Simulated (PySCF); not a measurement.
# Multinuclear NMR of C5H9FSi

Structure with atom numbers: `[F:1][CH2:2][C:3]1=[C:4]([CH2:5][SiH3:6])[CH2:7]1`. Each H is labelled by its parent atom.

Rapidly exchanging positions averaged, one conformer, no relativistic terms, no solvent. GFN2-xTB geometry; shieldings: GIAO PBE0/pcSseg-1; PySCF 2.14.

(1) Where does ¹⁹F resonate?

(2) What are the ²⁹Si shifts?

Answers

(1) 
| atoms | environment | σ (ppm) | δ (ppm) |
| --- | --- | --- | --- |
| F1 | fluorine on an sp3 carbon | 419.4 | -217.9 |

Shieldings were converted by a linear fit to measured shifts: ¹⁹F (scatter 6.0 ppm rms, 7.0 ppm with the 5 outliers that the fit left out vs CFCl3, solution or neat liquid, with a term for F on sp3 carbon). A few per cent of atoms miss by over 2 rms, more outside the fitted compound classes.

On a 500 MHz spectrometer ¹⁹F resonates near 470.5 MHz, so 1 ppm is 470.5 Hz.

(2) 
```csv
atoms,environment,σ (ppm),δ (ppm)
Si6,"silicon bonded to C, 3 H",425.5,-69.7
```

Shieldings were converted by a linear fit to measured shifts: ²⁹Si: δ = 279.94 − 0.822σ (rms 8.9 ppm, 72 shifts, 25.8 ppm with the 6 outliers that the fit left out vs TMS, solution or neat liquid). A few per cent of atoms miss by over 2 rms, more outside the fitted compound classes.

On a 300 MHz spectrometer ²⁹Si resonates near 59.6 MHz, so 1 ppm is 59.6 Hz.

Cost: the PBE0/pcSseg-1 NMR shielding run behind this (16 atoms in its input) took 57 s (wall time) on one thread of Arm Neoverse N1, with a peak memory of 0.77 GiB. The host was shared with other jobs.
